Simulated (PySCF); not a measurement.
Here is a job for PySCF.
```python
from pyscf import gto, scf, dft

mol = gto.Mole()
mol.atom = '''
    C    -0.073882    1.119810    0.010353
    S    -0.041344   -0.650098   -0.006703
    H     1.309198   -0.804870    0.002888
    H    -1.108580    1.459369    0.005168
    H     0.444890    1.505535    0.894568
    H     0.459297    1.522683   -0.857495
'''
mol.basis = 'cc-pvdz'
mol.charge = 1
mol.spin = 1
mol.verbose = 4
mol.build()

mf = dft.UKS(mol)
mf.xc = 'm062x'
mf.kernel()
mf.analyze()
```

**Question.** Estimate the total energy that M062X/cc-pVDZ in PySCF returns for this input.

**Answer.** -438.3040 Eh

**Question.** Estimate the nuclear repulsion energy that M062X/cc-pVDZ returns for this input.

**Answer.** 57.1107 Eh

**Question.** What HOMO energy does M062X/cc-pVDZ give?

**Answer.** -17.10 eV

**Question.** Predict the <S^2> from M062X/cc-pVDZ.

**Answer.** 0.753

These values belong to the state on which the SCF converged, which isn't shown to be the lowest.
